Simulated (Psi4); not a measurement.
H₅FO₃Si₂, singlet, geometry from GFN2-xTB.

Input for Psi4:
```
memory 2 GB

molecule {
0 1
  O     1.28813621   -1.32314284    0.36119874
  Si    0.76236330    0.13797458   -0.04237861
  O     1.65471330    1.27350367    0.67141672
  F     0.89598120    0.33057523   -1.63543108
  O    -0.79014256    0.27831214    0.31468313
  Si   -2.26371934   -0.41037597    0.21430161
  H     2.22369250   -1.50599893    0.36549640
  H     1.42705701    2.19314671    0.56937321
  H    -2.62714666   -0.51635404   -1.19763459
  H    -2.21288168   -1.72237618    0.85374941
  H    -3.07722331    0.56064101    0.94258439
}

set basis def2-svpd

energy('pbe0')
print_variables()
```

Question: Give the total energy at the level PBE0/def2-SVPD (Psi4).

Answer: -906.7647 Eh

Question: What is the computed number of basis functions (PBE0/def2-SVPD)?

Answer: 180

Question: Roughly what does it cost on one core?

Answer: about 21 core-seconds (a rough figure).
